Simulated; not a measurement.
Input:

Input:
```yaml
crystal:
  periodic: [false, false, false]
  atoms:
    - {symbol: Sc, position_ang: [0.37429855, -0.23741291, 0.33589731]}
    - {symbol: Cl, position_ang: [1.28332585, 0.51471529, -1.63496339]}
    - {symbol: Cl, position_ang: [-1.74569464, -0.22144053, 1.22003142]}
basis:
  gaussian:
    orbitals: def2-TZVPD
hamiltonian:
  xc: {name: B97M-V}
magnetization: {spin_polarized: true, initial_magnetization: 1}
output: {forces: true}
```

Question: Which total energy does the run end on?

Answer: -1680.83650 Eh (B97M-V/def2-TZVPD). The basis has 140 functions.

The spin state was set by rule; other spins were not relaxed.
